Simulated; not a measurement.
Results of a calculation; reference values are marked as such.
Q: The thorium ion Th4+, [Rn]. Code: a radial shooting solver on a logarithmic mesh with Libxc functionals. Model: non-relativistic Kohn-Sham, exchange-only B88, spin-polarised, spherical densities, point nucleus. Every spin shell is full or empty, so the densities are truly spherical. Functionals are evaluated on that one density, not self-consistently. Rank these exchange functionals by their error against the exact value of the orbitals, and give that value: LDA, B88, PBE, PW86, OPTX, WC, EV93, APBE, TPSS, SCAN, r2SCAN, Tao-Mo, TASK.

A: Exact: -414.705 hartree. From best to worst, with 100 (|E| - |E exact|)/|E exact| (equal figures are ties): SCAN 0.00, B88 +0.02, APBE +0.18, r2SCAN -0.24, PBE -0.38, PW86 -0.47, TPSS -0.50, EV93 -0.59, WC -0.64, Tao-Mo -0.87, TASK -1.77, OPTX +1.97, LDA -3.66.

Time and hardware: the calculation behind this took 0.33 s (wall time) on one thread (processor not recorded).
